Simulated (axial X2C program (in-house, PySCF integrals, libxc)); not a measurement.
## Levels of InAt⁻ by electron attachment to InAt (EOM-EA-CCSD)

Computed with an in-house all-electron X2C program for linear molecules (integrals from PySCF): two-component X2C with atomic mean-field Coulomb and Gaunt terms, Gaussian nuclei, basis At dyall-acv3z, In dyall-acv3z with contracted cores.

R = 3.138 Å (1.090 times 2.879 Å, the PBE0 minimum at charge 0 for the lowest determinant).

Levels of InAt⁻ obtained by attaching an electron to InAt:

```json
{"Ω": "1/2", "binding energy (eV)": "0.695", "above lowest (cm⁻¹)": "0", "attached spinor": "85% In pπ", "one-particle weight": "0.95"}
{"Ω": "3/2", "binding energy (eV)": "0.535", "above lowest (cm⁻¹)": "1295", "attached spinor": "83% In pπ, 6% At dπ", "one-particle weight": "0.95"}
{"Ω": "1/2", "binding energy (eV)": "-0.084", "above lowest (cm⁻¹)": "6281", "attached spinor": "65% In pσ, 20% In sσ", "one-particle weight": "0.97"}
{"Ω": "1/2", "binding energy (eV)": "-0.516", "above lowest (cm⁻¹)": "9766", "attached spinor": "71% In sσ, 10% In pσ, 6% In dσ", "one-particle weight": "0.98"}
{"Ω": "1/2", "binding energy (eV)": "-0.636", "above lowest (cm⁻¹)": "10735", "attached spinor": "96% In pπ", "one-particle weight": "0.99"}
{"Ω": "3/2", "binding energy (eV)": "-0.655", "above lowest (cm⁻¹)": "10891", "attached spinor": "98% In pπ", "one-particle weight": "0.99"}
{"Ω": "1/2", "binding energy (eV)": "-1.011", "above lowest (cm⁻¹)": "13759", "attached spinor": "76% In pσ", "one-particle weight": "0.97"}
```

Problem. Take the first Ω = 1/2 and Ω = 3/2 rows of π character: how far apart are they, and which lies lower?

Solution. E(3/2) − E(1/2) = 1295 − 0 = 1295 cm⁻¹ at EOM-EA-CCSD: regular, Ω = 1/2 lower. Splittings at this level can be off by ten to twenty per cent.

Negative binding energies belong to unbound states, resonances or levels that the basis set holds; within some tenths of an eV of zero the sign is not settled.

This point took 28 s on 1 thread of Arm Neoverse N1, on a shared host.

Reference electrons by ω block (each with its −ω partner): 1/2: 39, 3/2: 20, 5/2: 7, 7/2: 1. 10 electrons of InAt correlated (inner shells frozen), 92 natural virtual spinors (a truncated set); levels can be off by some tenths of an eV. Roots sought by Ω: (1/2: 5, 3/2: 4, 5/2: 2, 7/2: 1); the list ends where they run out and leaves out roots under 60 % one-particle weight. The solver can skip a root, and states that need a further excitation, which the method places far too high, are missing though they may lie low or lowest. T1 of the reference 0.015 (Lee–Taylor). Number of frozen shells: At 5 s, 4 p, 3 d, 1 f; In 4 s, 3 p, 2 d.
